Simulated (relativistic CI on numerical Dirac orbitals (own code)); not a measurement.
## One change at a time: Ac LXXVI

Base calculation: Dirac-Coulomb-Breit CI, orbitals from a KLI potential per configuration, model QED (radiative potential, 1s self-energy scaled to tabulated hydrogen-like ionisation energies), unscaled Slater integrals.

CI space (outside the closed core [Ne]): 3s²3p², 3s²3p3d, 3s3p³, 3s²3d², 3p⁴, 3s3p²3d, 3p²3d², 3s3p3d², 3p³3d, 3s²3d4s, 3s²3d4p, 3s²3p4s, 3s3p3d4s, 3p³4s, 3s²3p4p, 3s3p3d4p, 3p³4p, 3s²3p4d, 3p²3d4s, 3s²3p4f, 3s3p²4s, 3p²3d4p, 3s3p²4p, 3s3p²4d, 3s3p²4f, 3s²4s², 3s²3p5s, 3s²4s4p, 3s²3p5p, 3s²3p5d, 3s²3p5f, 3s²3p5g, 3s²4p², 3s3p4s², 3s3p4s4p, 3s3p²5s. Levels of other configurations are missing.

The lowest level and the first level of each name with at least 55 % of one term (blank where a level has no safe partner in the second run):

| Level | Base (eV) | Shift (eV) |
| --- | --- | --- |
| 3s²3p² ³P0 | 0.00 | 0.00 |
| 3s²3p² ³P1 | 870.44 | +0.01 |
| 3s²3p² ¹D2 | 881.69 | +0.01 |
| 3s²3p3d ³F°2 | 1148.16 | -0.32 |
| 3s²3p² ³P2 | 1761.96 | +0.02 |
| 3s²3p² ¹S0 | 1787.85 | +0.02 |
| 3s3p³ ³D°3 | 1982.56 | +0.20 |
| 3s3p³ ³P°0 | 1994.40 | +0.12 |
| 3s²3p3d ³P°0 | 2078.81 | -0.22 |
| 3s3p²3d ⁵D0 | 2225.83 | -0.06 |
| 3s²3p3d ³F°4 | 2226.51 | -0.32 |
| 3s²3p3d ³D°3 | 2266.10 | -0.31 |
| 3s²3p3d ¹P°1 | 2280.44 | -0.31 |
| 3s3p²3d ³G5 | 2445.64 | -0.09 |

At this charge energies of transitions that change n are usually good to better than 1 %, and those within a shell (Δn = 0) to a few per cent.

(1) One thing was changed in a second run, which moved the levels as shown. Which?
A. QED terms removed
B. one mean potential for all configurations
C. configuration mixing switched off
D. Breit term removed

Results:

(1) B. One mean potential for all configurations. One potential for all configurations removes the relaxation of the orbitals, which moves whole configurations and changes the integrals a little.

LS names give the leading component of a level, which can be under half, so a name can repeat, a term be missing and a line seem to break the LS rules.

Time and hardware: of two timed runs behind this, the shorter took 2.8 s of wall time and the longer 3.6 s, on one thread (processor not recorded).
